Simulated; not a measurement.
Removal energies from the radium ion Ra6+, [Hg] 6p(1/2: 2, 3/2: 0), by Delta-SCF beside the eigenvalue of the level emptied. Calculated with a radial shooting solver on a logarithmic mesh with Libxc functionals: Dirac Kohn-Sham, relativistic LDA (MacDonald-Vosko exchange, VWN5 correlation), spin-unpolarised, spherical densities, finite nucleus; Fermi nuclear charge, rms radius of each element as measured or else 0.836 A^(1/3) + 0.57 fm. Sub-shells are occupied by j as written (lower j first in brackets).

removed from,final configuration,Delta-SCF (eV),-eigenvalue (eV)
6p1/2,"[Hg] 6p(1/2: 1, 3/2: 0)",84.731,78.304
6s1/2,"[Xe] 4f14 5d10 6s1 6p(1/2: 2, 3/2: 0)",101.01,94.031
5d5/2,"[Xe] 4f14 5d(3/2: 4, 5/2: 5) 6s2 6p(1/2: 2, 3/2: 0)",140.14,130.05
5d3/2,"[Xe] 4f14 5d(3/2: 3, 5/2: 6) 6s2 6p(1/2: 2, 3/2: 0)",146.03,135.73

Time and hardware: 5 timed runs behind this needed 0.21 to 0.22 s of wall time each (median 0.22 s), on one thread (processor not recorded).
